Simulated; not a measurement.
Relaxed structures of C2H3BN (charge -1), closed shell (PBE0-D4/def2-TZVPD; forces vanish, vibrations not checked; lower isomers may exist, and structures with a doubtful reference or unclear bonds are left out; Å). Basis: def2-TZVPPD; cores frozen in the correlated methods.

(1) Rank them by CCSD(T) energy, lowest first, and give each one's height above the lowest. Links in brackets join atoms within 1.22 times the sum of their covalent radii (1.1 for two metals). (An estimate is asked for; the value comes from the calculation.)
A.
C₂H₃BN ([CH3][N]1[B][C]1), total charge -1
```
7
angstrom
C -0.3320 0.6415 -0.2717
N 0.3279 -0.5203 0.2558
B 1.4017 -1.1510 0.9744
C 0.0861 -1.8026 0.2525
H -1.2505 0.3417 -0.7907
H -0.5711 1.3303 0.5455
H 0.3379 1.1604 -0.9657
```
B.
C₂H₃BN ([BH3][N]1[C][C]1), total charge -1
```
7
angstrom
C 1.3218 -1.1177 0.9217
N 0.2960 -0.6027 0.2458
B -0.3662 0.6873 -0.2975
C 0.2365 -1.9276 0.3579
H -1.3940 0.3883 -0.8825
H -0.5720 1.4049 0.6708
H 0.4547 1.2133 -1.0352
```
C.
C₂H₃BN ([CH2][N]1[B][CH]1), total charge -1
```
7
angstrom
C -0.1045 0.6697 -0.1158
N 0.4172 -0.4855 0.1655
B 1.5986 -1.5041 0.3123
C 0.1576 -1.7229 0.5815
H -0.8017 -2.1559 0.8487
H -1.1757 0.8375 -0.0172
H 0.5493 1.4677 -0.4522
```

T1 diagnostic: at most 0.017. The restricted Hartree–Fock reference is unstable towards an unrestricted one at one or more of these structures.

## Answers

(1) The calculation gives: B (0.0 kJ/mol), C (32.0 kJ/mol), A (61.1 kJ/mol). Heights count from the lowest.

For scale, one of the runs: CCSD(T)/def2-TZVPPD, 199 basis functions, launched by `dft run in.yaml --threads 2 --pin off --events-out ev --progress --plain --max-ram 4352MiB`. Hardware: 2 CPU threads of an Arm Neoverse V2, shared host. Wall time 49 s; peak host memory 2.5 GiB.
